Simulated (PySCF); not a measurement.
# How methods differ on the excitation energy of At

At [Xe] 4f14 5d10 6s2 6p5 (2P) → At [Xe] 4f14 5d10 6s1 6p6 (2S), as a difference of total energies. Calculation: PySCF 2.14, in x2c-TZVPPall; the spin-free X2C one-electron Hamiltonian (Gaussian nucleus). Correlated levels: valence: [Xe] 4f14 5d10 frozen. The calculations carry no spin-orbit coupling.

```
           method  excitation energy (eV)
              UHF                  14.698
    MP2 (valence)                  13.085
SCS-MP2 (valence)                  12.878
   CCSD (valence)                  11.309
CCSD(T) (valence)                  10.407
```

Task: How much does correlation contribute at CCSD(T) (valence)?

Result: 10.407 − (14.698) = -4.291 eV, measured against UHF.

A first-order spin-orbit estimate (lowest level to lowest level, LS coupling) adds 0.846 eV.

The upper state lies above the first ionisation limit, where it may autoionise and the basis confines it.

The coupled-cluster amplitudes are large for the upper state (T1 above 0.03 or a double amplitude above 0.15), so a single reference is strained.
